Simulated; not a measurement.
Values are calculated unless marked as measured or tabulated.
Trend from Rf3+ to Hs3+: ionisation energy by Delta-SCF between NIST ground configurations, and size. Code: a radial shooting solver on a logarithmic mesh with Libxc functionals. Model: scalar-relativistic Kohn-Sham, PBE, spin-unpolarised, spherical densities, point nucleus.

species	configuration	IE (eV)	NIST (eV)	kind	outermost	<r> outermost (bohr)	r at 0.001 e/bohr^3 (bohr)
Rf3+	[Rn] 5f14 7s1	32.093	31.87	theory	7s	2.70	3.80
Db3+	[Rn] 5f14 6d2	32.626	33	theory	6d	2.06	3.60
Sg3+	[Rn] 5f14 6d3	34.547	35.5	semi-emp.	6d	1.98	3.65
Bh3+	[Rn] 5f14 6d4	36.442	37.3	semi-emp.	6d	1.90	3.65
Hs3+	[Rn] 5f14 6d4 7s1	38.095	37.7	semi-emp.	7s	2.37	3.77

Reference values: NIST Atomic Spectra Database (exp. = measured, semi-emp. = semi-empirical, theory = theoretical value adopted there). Spin polarisation and multiplet splitting are left out, so open shells lie too high by an amount that depends on their filling. Spin-orbit splitting is averaged out at the scalar-relativistic level.

Beside tabulated values, note that spin-unpolarised runs miss the spin-polarisation part of the exchange energy of open shells, and scalar-relativistic runs lack spin-orbit coupling.

Run times: 10 timed runs behind this took 0.2 to 0.21 s of wall time each (median 0.2 s), on one thread (processor not recorded).
